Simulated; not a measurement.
Reactions of `C=CC(F)(F)F`.

Computed with an electronic-structure code on PBE0-D4/def2-TZVP structures; ΔE is electronic, products minus reactants. CBS: MP2 limit from def2 TZ/QZ plus the TZ coupled-cluster correction, frozen cores. This one scheme is used for every species, atoms too. DFT in def2-TZVPP. No spin–orbit coupling; open shells (•) take unrestricted orbitals. Spin–orbit coupling would lower the free atoms: a little for C, F. def2 core potentials past Kr. Bonds to Sn are less sure, by a few kJ/mol each and by 10 to 20 or more in all where they break to atoms, as the def2 sets lack core-valence functions. One conformer a species, not always the lowest.

```
                                                                reaction  MP2/CBS(def2) (kcal/mol)  ωB97M-V (kcal/mol)  ωB97X-V (kcal/mol)  PBE-D4 (kcal/mol)
                   `C=CC(F)(F)F` + `C[SiH2]F` → `C=CC[SiH2]F` + `FC(F)F`                       3.1                 5.2                 5.0                3.6
                                   `C=CC(F)(F)F` + H₂ → `C=CC(F)F` + H–F                     -12.5                -8.1                -7.9               -8.4
                                        `C=CC(F)(F)F` → `C=CF` + `F[C]F`                      77.5                71.2                73.2               71.8
                     `C=CC(F)(F)F` + `OB(O)S` → `OB(O)SC(F)(F)F` + `C=C`                       9.6                 8.8                 9.2                7.7
                           `C=CC(F)(F)F` + `BNCO` → `BNCOC=C` + `FC(F)F`                       7.9                 8.0                 7.3                5.9
                               `C=CC(F)(F)F` + H₂O → `C=CC(O)(F)F` + H–F                      -2.8                -1.1                -1.0               -1.3
                                      `C=CC(F)(F)F` → 3 C• + 3 F• + 3 H•                     933.1               907.4               905.4              940.2
`C=CC(F)(F)F` + `[OH][SnH]([F])[F]` → `[F][SnH]([F])[O]C(F)(F)F` + `C=C`                       4.0                 1.5                 1.2                3.1
```

Task: Give the CCSD(T)/CBS values in the same order. (An estimate is asked.)

Result: the program gave: 4.3, -11.5, 72.5, 9.8, 8.5, -1.9, 902.7, 2.7 kcal/mol.

Largest T1 diagnostic: 0.017, for `F[C]F`.

Wall times of runs on species here (2 to 14 atoms): PBE-D4/def2-TZVPP single point (18 runs), 0.1 to 7 s each on 2 to 4 threads, plus one NVIDIA H100 GPU for 2 of the runs; B97M-V/def2-TZVPP single point (14 runs), 0.15 to 11 s each on 2 to 4 threads; CCSD(T)/def2-TZVPP single point (18 runs), 0.1 s to 7.6 min each on 2 to 4 threads, plus one NVIDIA H100 GPU for 4 of the runs; PBE0-D4/def2-TZVP vibrational analysis (14 runs), 0.15 s to 1.9 min each on 2 to 4 threads, plus one NVIDIA H100 GPU for one of the runs. They ran on various AMD EPYC, Arm Neoverse and Intel Xeon processors (where recorded). Some hosts and some GPUs were shared, and the program was a development build.
